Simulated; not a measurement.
# Nudged elastic band run: C2H8BFO2

Input:

```yaml
crystal:
  periodic: [false, false, false]
  atoms:
    - { symbol: B, position_ang: [0.503, 0.418367, -0.214517] }
    - { symbol: F, position_ang: [0.70434, 1.477842, 0.608144] }
    - { symbol: O, position_ang: [0.178005, -0.820228, 0.283861] }
    - { symbol: C, position_ang: [0.007513, -0.998912, 1.699436] }
    - { symbol: O, position_ang: [0.633185, 0.635263, -1.558725] }
    - { symbol: C, position_ang: [0.423033, -0.458196, -2.465724] }
    - { symbol: H, position_ang: [-1.395218, 2.453223, 1.649185] }
    - { symbol: H, position_ang: [-2.04605, 2.678063, 1.938089] }
    - { symbol: H, position_ang: [0.762713, -0.438727, 2.276979] }
    - { symbol: H, position_ang: [-0.998314, -0.665509, 2.012402] }
    - { symbol: H, position_ang: [0.110129, -2.075812, 1.908631] }
    - { symbol: H, position_ang: [-0.524107, -0.984316, -2.25292] }
    - { symbol: H, position_ang: [1.252136, -1.186497, -2.402308] }
    - { symbol: H, position_ang: [0.389636, -0.034461, -3.482534] }
basis:
  gaussian: { orbitals: "6-31G*" }
hamiltonian:
  xc: revpbe
  dispersion: d4
neb:
  order_check: false
  images: 5
  f_tol: 0.5
  max_iterations: 60
  final_atoms:
    - { symbol: B, position_ang: [-0.63070497, 0.36808561, -0.15904188] }
    - { symbol: F, position_ang: [1.14893165, 2.02052933, 1.26833029] }
    - { symbol: O, position_ang: [-0.10532967, -0.76991531, 0.39119393] }
    - { symbol: C, position_ang: [-0.14337606, -0.93643567, 1.81950499] }
    - { symbol: O, position_ang: [-0.4911955, 0.65253777, -1.48629688] }
    - { symbol: C, position_ang: [0.28161417, -0.23837954, -2.31455512] }
    - { symbol: H, position_ang: [0.22989666, 2.0892859, 1.0427626] }
    - { symbol: H, position_ang: [-1.28166967, 1.16734892, 0.49449582] }
    - { symbol: H, position_ang: [0.52102678, -0.19807045, 2.29934304] }
    - { symbol: H, position_ang: [-1.17074278, -0.81600234, 2.21162023] }
    - { symbol: H, position_ang: [0.21030408, -1.95618224, 2.04259589] }
    - { symbol: H, position_ang: [-0.22279188, -1.21551333, -2.4136554] }
    - { symbol: H, position_ang: [1.28707024, -0.40041335, -1.89017475] }
    - { symbol: H, position_ang: [0.36696794, 0.23322471, -3.30612376] }
  initial_path:
    images:
      - { positions_ang: [[0.503, 0.418367, -0.214517], [0.70434, 1.477842, 0.608144], [0.178005, -0.820228, 0.283861], [0.007513, -0.998912, 1.699436], [0.633185, 0.635263, -1.558725], [0.423033, -0.458196, -2.465724], [-1.395218, 2.453223, 1.649185], [-2.04605, 2.678063, 1.938089], [0.762713, -0.438727, 2.276979], [-0.998314, -0.665509, 2.012402], [0.110129, -2.075812, 1.908631], [-0.524107, -0.984316, -2.25292], [1.252136, -1.186497, -2.402308], [0.389636, -0.034461, -3.482534]] }
      - { positions_ang: [[0.25362073, 0.44081566, -0.15757555], [0.75583943, 1.48482774, 0.64899279], [0.04207259, -0.79002706, 0.365182], [-0.02972256, -0.97770242, 1.77209456], [0.34208103, 0.67023061, -1.49456721], [0.39035949, -0.35834378, -2.41269146], [-1.03651813, 2.2237301, 1.36629237], [-1.77281072, 2.27237919, 1.48552458], [0.79625317, -0.48241043, 2.27540102], [-0.96605715, -0.58111341, 2.16032454], [0.01326901, -2.05289476, 1.97035179], [-0.40776784, -1.03241264, -2.25489325], [1.29859209, -0.88978362, -2.30579281], [0.32078985, 0.07280483, -3.41864435]] }
      - { positions_ang: [[0.00424147, 0.46326432, -0.1006341], [0.80733886, 1.49181347, 0.68984158], [-0.09385983, -0.75982611, 0.446503], [-0.06695813, -0.95649283, 1.84475313], [0.05097707, 0.70519822, -1.43040941], [0.35768598, -0.25849156, -2.35965892], [-0.67781825, 1.99423719, 1.08339973], [-1.49957144, 1.86669537, 1.03296016], [0.82979334, -0.52609386, 2.27382303], [-0.93380029, -0.49671783, 2.30824707], [-0.08359098, -2.02997752, 2.03207258], [-0.29142868, -1.08050929, -2.2568665], [1.34504818, -0.59307023, -2.20927763], [0.2519437, 0.18007066, -3.35475471]] }
      - { positions_ang: [[-0.2451378, 0.48571298, -0.04369266], [0.85883829, 1.49879921, 0.73069037], [-0.22979224, -0.72962517, 0.52782399], [-0.10419369, -0.93528325, 1.91741169], [-0.2401269, 0.74016583, -1.36625162], [0.32501247, -0.15863934, -2.30662638], [-0.31911838, 1.76474429, 0.8005071], [-1.22633216, 1.46101156, 0.58039574], [0.86333352, -0.56977728, 2.27224505], [-0.90154344, -0.41232224, 2.45616961], [-0.18045098, -2.00706027, 2.09379337], [-0.17508951, -1.12860593, -2.25883975], [1.39150427, -0.29635685, -2.11276244], [0.18309755, 0.28733648, -3.29086506]] }
      - { positions_ang: [[-0.37366019, 0.44650386, -0.0821424], [0.95553608, 1.67270925, 0.90990368], [-0.18830472, -0.74305522, 0.48228064], [-0.11725448, -0.93566739, 1.88477612], [-0.32381643, 0.71095648, -1.40626671], [0.31054637, -0.18521941, -2.30926929], [-0.13611337, 1.87292482, 0.88125893], [-1.244778, 1.36312401, 0.55176244], [0.74923127, -0.44587501, 2.28127771], [-0.99127655, -0.54688227, 2.37465315], [-0.05019929, -1.99010093, 2.07672754], [-0.1909903, -1.15757507, -2.31044497], [1.35669293, -0.33104235, -2.03856655], [0.24438768, 0.26929923, -3.29595129]] }
      - { positions_ang: [[-0.50218258, 0.40729473, -0.12059214], [1.05223387, 1.84661929, 1.08911698], [-0.14681719, -0.75648527, 0.43673728], [-0.13031527, -0.93605153, 1.85214056], [-0.40750597, 0.68174713, -1.44628179], [0.29608027, -0.21179947, -2.31191221], [0.04689165, 1.98110536, 0.96201077], [-1.26322383, 1.26523646, 0.52312913], [0.63512903, -0.32197273, 2.29031038], [-1.08100967, -0.68144231, 2.29313669], [0.08005239, -1.97314158, 2.05966172], [-0.20689109, -1.1865442, -2.36205018], [1.32188159, -0.36572785, -1.96437065], [0.30567781, 0.25126197, -3.30103753]] }
      - { positions_ang: [[-0.63070497, 0.36808561, -0.15904188], [1.14893165, 2.02052933, 1.26833029], [-0.10532967, -0.76991531, 0.39119393], [-0.14337606, -0.93643567, 1.81950499], [-0.4911955, 0.65253777, -1.48629688], [0.28161417, -0.23837954, -2.31455512], [0.22989666, 2.0892859, 1.0427626], [-1.28166967, 1.16734892, 0.49449582], [0.52102678, -0.19807045, 2.29934304], [-1.17074278, -0.81600234, 2.21162023], [0.21030408, -1.95618224, 2.04259589], [-0.22279188, -1.21551333, -2.4136554], [1.28707024, -0.40041335, -1.89017475], [0.36696794, 0.23322471, -3.30612376]] }
```

Command:

```bash
$ dft run input.yaml --threads 2 --pin off --max-ram 3072MiB --backend cpu --events-out ev --progress --plain --runs-dir out
```

Output, in part (warnings, iteration lines, the closing report on the highest movable image, with atoms numbered from 0):

```
NEB end point (image 0): max|allowed force component| = 1.933e-2 eV/Å (the criterion of neb.relax_end_points is 1.000e-1)
NEB end point (image 6): max|allowed force component| = 2.955e-2 eV/Å (the criterion of neb.relax_end_points is 1.000e-1)
NEB iter   1: max|band force component| = 3.473e0 eV/Å  barrier→ = 2.4442 eV  barrier← = 0.9739 eV  Δτ_max = 0.1990 Å  (202 SCF iters)
NEB iter   2: max|band force component| = 1.938e0 eV/Å  barrier→ = 2.3196 eV  barrier← = 0.8493 eV  Δτ_max = 0.2000 Å  (169 SCF iters)
NEB iter   3: max|band force component| = 1.804e0 eV/Å  barrier→ = 2.0143 eV  barrier← = 0.5440 eV  Δτ_max = 0.1975 Å  (168 SCF iters)
NEB iter   4: max|band force component| = 1.801e0 eV/Å  barrier→ = 2.0010 eV  barrier← = 0.5307 eV  Δτ_max = 0.1990 Å  (158 SCF iters)
NEB iter   5: max|band force component| = 1.213e0 eV/Å  barrier→ = 1.8504 eV  barrier← = 0.3801 eV  Δτ_max = 0.1992 Å  (143 SCF iters)
NEB iter   6: max|band force component| = 4.187e-1 eV/Å  barrier→ = 1.6385 eV  barrier← = 0.1681 eV  CI = image 4  Δτ_max = 0.0000 Å  (295 SCF iters)
Total energy: -9690.49083256 eV, -356.1189696461 hartree
Atom 0 at    -0.459027     0.459148    -0.171226 Å, force    -0.103593    -0.478396    -0.070993 eV/Å
Atom 1 at     0.625554     2.127289     1.398296 Å, force     0.096640     0.135868     0.165920 eV/Å
Atom 2 at     0.012549    -0.697830     0.402264 Å, force     0.051526     0.219374    -0.093739 eV/Å
Atom 3 at    -0.090529    -0.970512     1.804831 Å, force    -0.104096     0.136258    -0.065507 eV/Å
Atom 4 at    -0.154159     0.784416    -1.464096 Å, force    -0.302850    -0.099967     0.176237 eV/Å
Atom 5 at     0.400225    -0.240958    -2.316236 Å, force    -0.070241     0.206302     0.004309 eV/Å
Atom 6 at    -0.274053     2.009199     1.093955 Å, force     0.142886     0.092430     0.046941 eV/Å
Atom 7 at    -1.322140     1.137789     0.380634 Å, force     0.114649     0.039419    -0.050028 eV/Å
Atom 8 at     0.908538    -1.281545     2.160072 Å, force    -0.090854     0.020968     0.008802 eV/Å
Atom 9 at    -0.410422    -0.076330     2.372921 Å, force     0.039344    -0.103191    -0.031639 eV/Å
Atom 10 at    -0.808816    -1.794368     1.961891 Å, force     0.012657     0.007328     0.050795 eV/Å
Atom 11 at     0.266507    -1.233300    -1.857585 Å, force     0.159710    -0.050703    -0.109567 eV/Å
Atom 12 at     1.471303    -0.038519    -2.503639 Å, force    -0.093331    -0.053874     0.027173 eV/Å
Atom 13 at    -0.165529    -0.184379    -3.262084 Å, force     0.147554    -0.071817    -0.058704 eV/Å
Dipole moment:    -0.186869    -0.380348     0.008923 e Å
```

The forces met the threshold. The threshold of 0.5 eV/Å is loose, so the images may lie well off the minimum-energy path. The order of the stationary point at the top wasn't checked. The orbitals stay closed-shell, which can raise the energy where a bond breaks towards radicals; this wasn't checked here.

Final band (atoms are numbered from 1 in the order of the input):

```json
{"image": "0", "path coordinate (Å)": "0.00", "energy (eV)": "0.00", "B1–F2 (Å)": "1.36", "H7–H8 (Å)": "0.75", "B1–H8 (Å)": "4.03"}
{"image": "1", "path coordinate (Å)": "1.30", "energy (eV)": "0.01", "B1–F2 (Å)": "1.35", "H7–H8 (Å)": "0.75", "B1–H8 (Å)": "3.52"}
{"image": "2", "path coordinate (Å)": "2.60", "energy (eV)": "0.10", "B1–F2 (Å)": "1.35", "H7–H8 (Å)": "0.75", "B1–H8 (Å)": "2.77"}
{"image": "3", "path coordinate (Å)": "3.90", "energy (eV)": "1.08", "B1–F2 (Å)": "1.45", "H7–H8 (Å)": "0.78", "B1–H8 (Å)": "1.88"}
{"image": "4", "path coordinate (Å)": "5.20", "energy (eV)": "1.64", "B1–F2 (Å)": "2.53", "H7–H8 (Å)": "1.54", "B1–H8 (Å)": "1.23"}
{"image": "5", "path coordinate (Å)": "6.48", "energy (eV)": "1.49", "B1–F2 (Å)": "2.79", "H7–H8 (Å)": "1.78", "B1–H8 (Å)": "1.23"}
{"image": "6", "path coordinate (Å)": "7.76", "energy (eV)": "1.47", "B1–F2 (Å)": "2.82", "H7–H8 (Å)": "1.85", "B1–H8 (Å)": "1.22"}
```

The run took 30 s on 2 threads of AMD EPYC 9R45 96-Core Processor (Zen 5) (shared host), peak memory 0.17 GiB.
